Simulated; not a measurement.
Dispersion coefficients C6 (hartree bohr^6) between ground-configuration atoms and ions, from the Casimir-Polder integral (3/pi) of alpha_A(iw) alpha_B(iw). Method: scalar-relativistic Kohn-Sham, LDA (Slater exchange, Perdew-Wang correlation), spin-polarised, spherical densities, finite nucleus; open shells are filled with parallel spins first (spin-orbit coupling, left out, can overturn this in heavy ions); Fermi nuclear charge, rms radius of each element as measured or else 0.836 A^(1/3) + 0.57 fm; computed with a radial shooting solver on a logarithmic mesh with Libxc functionals. Response by self-consistent Sternheimer equations with the Hartree and adiabatic LDA kernel, the relativistic mass of each level held fixed and spin-orbit coupling left out. For heavy and open-shell atoms this level of theory can miss by tens of per cent.

C6,Pt,Au+,Hg2+,Tl3+,Pb4+,Bi5+,At7+,Rn8+
Pt,363.8,,,,,,,
Au+,189.2,106.7,,,,,,
Hg2+,127.1,74.81,53.77,,,,,
Tl3+,92.37,56.03,40.98,31.65,,,,
Pb4+,70.66,43.81,32.47,25.33,20.44,,,
Bi5+,56.04,35.32,26.45,20.80,16.90,14.05,,
At7+,37.96,24.49,18.62,14.82,12.17,10.21,7.518,
Rn8+,32.09,20.88,15.96,12.77,10.53,8.860,6.565,5.746

Static polarisabilities (bohr^3): Pt ([Xe] 4f14 5d9 6s1) 37.72, Au+ ([Xe] 4f14 5d10) 14.24, Hg2+ ([Xe] 4f14 5d10) 8.161, Tl3+ ([Xe] 4f14 5d10) 5.379, Pb4+ ([Xe] 4f14 5d10) 3.849, Bi5+ ([Xe] 4f14 5d10) 2.907, At7+ ([Xe] 4f14 5d10) 1.843, Rn8+ ([Xe] 4f14 5d10) 1.522. The combination rule 2 Ca Cb / ((alpha_b/alpha_a) Ca + (alpha_a/alpha_b) Cb) gives 184.8 for Au+-Pt, against 189.2 from the integral.

Timing: 8 timed runs behind this took 1.4 to 1.7 s of wall time each (median 1.5 s), on one thread (processor not recorded).
